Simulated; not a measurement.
Ionisation ladder of hafnium, from Hf32+ to Hf37+. Each ion is in the ground configuration listed by NIST, and IE = E(next ion) - E(this ion). All-electron calculation, Dirac Kohn-Sham, PBE, spin-unpolarised, spherical densities, point nucleus; open shells fill j = l - 1/2 first. Program: a radial shooting solver on a logarithmic mesh with Libxc functionals.

| species | configuration | E (hartree) | IE, Delta-SCF (eV) | -e(HOMO) (eV) | HOMO | <r> HOMO (bohr) | IE, NIST (eV) | kind | error (eV) |
|---|---|---|---|---|---|---|---|---|---|
| Hf32+ | [Kr] 4d4 | -14551.2556 | 1313.3 | 1287.6 | 4d3/2 | 0.443 | 1311 | theory | +2.3 |
| Hf33+ | [Kr] 4d3 | -14502.9942 | 1365.0 | 1339.0 | 4d3/2 | 0.439 | 1362 | theory | +3.0 |
| Hf34+ | [Kr] 4d2 | -14452.8303 | 1417.4 | 1391.1 | 4d3/2 | 0.436 | 1417 | theory | +0.4 |
| Hf35+ | [Kr] 4d1 | -14400.7431 | 1470.2 | 1443.7 | 4d3/2 | 0.432 | 1467 | theory | +3.2 |
| Hf36+ | [Kr] | -14346.7126 | 1672.1 | 1646.0 | 4p3/2 | 0.439 | 1669 | theory | +3.1 |
| Hf37+ | [Ar] 3d10 4s2 4p5 | -14285.2634 | 1724.5 | 1698.3 | 4p3/2 | 0.436 | 1719 | theory | +5.5 |

Reference values: NIST Atomic Spectra Database (exp. = measured, semi-emp. = semi-empirical, theory = theoretical value adopted there). The ionisation energy per charge of the ion left behind rises most, in proportion, at Hf36+ ([Kr]), from 40.840 to 45.192 eV. Spin polarisation and multiplet splitting are left out, so open shells lie too high by an amount that depends on their filling.

Beside tabulated values, note that spin-unpolarised runs miss the spin-polarisation part of the exchange energy of open shells.

Cost: 7 timed runs behind this took 0.14 to 4.3 s of wall time each (median 0.15 s), on one thread (processor not recorded).
